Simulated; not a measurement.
C$_{2}$H$_{8}$Si$_{2}$, SMILES `C1C[SiH2][SiH2]1`. The species carries charge 0 and has multiplicity 1. All single points use the PBE0-D4/def2-TZVP geometry.

```xyz
12

C     1.117   -0.269   -0.319
C    -0.242   -0.782   -0.867
Si   -1.377    0.541   -0.092
Si    0.489    0.526    1.297
H     1.504    0.527   -0.964
H     1.892   -1.035   -0.246
H    -0.487   -1.749   -0.415
H    -0.272   -0.912   -1.951
H    -2.754    0.138    0.302
H    -1.465    1.757   -0.950
H     1.200    1.730    1.807
H     0.396   -0.473    2.398
```

Question: What is the dipole moment at PBE/def2-TZVPP? (An estimate is asked.)

Answer: the program gave: 0.78 D, with components (0.38, -0.46, -0.51) D in this frame, pointing from negative to positive charge.

Question: And with r2SCAN, B3LYP, ωB97M-V? (An estimate is asked.)

Answer: the program gave: r2SCAN 0.75 D, B3LYP 0.63 D, ωB97M-V 0.61 D.

Question: Give the Mulliken charges with PBE, r2SCAN, ωB97M-V in def2-TZVPP. (Best estimate.)

Answer: the program gave:
```tsv
atom	PBE	r2SCAN	ωB97M-V
C1	-0.21	-0.18	-0.32
C2	-0.21	-0.18	-0.32
Si3	0.14	0.21	0.13
Si4	0.14	0.21	0.13
H5	0.10	0.08	0.13
H6	0.08	0.05	0.11
H7	0.10	0.08	0.13
H8	0.08	0.05	0.11
H9	-0.06	-0.09	-0.03
H10	-0.06	-0.07	-0.02
H11	-0.06	-0.09	-0.03
H12	-0.06	-0.07	-0.02
```

B3LYP here is the variant with VWN-RPA as its local correlation; programs differ in this.

Wall times of runs on this molecule (12 atoms): PBE0-D4/def2-TZVPP single point, 3 s; B97M-V/def2-TZVPP single point, 8 s; wB97M-V/def2-TZVPP single point, 11 s; PBE0-D4/def2-TZVP relaxation, 18 s; PBE0-D4/def2-TZVP vibrational analysis, 2.7 min. They ran on 4 threads of AMD EPYC 7R13. The hosts were shared, and the program was a development build.
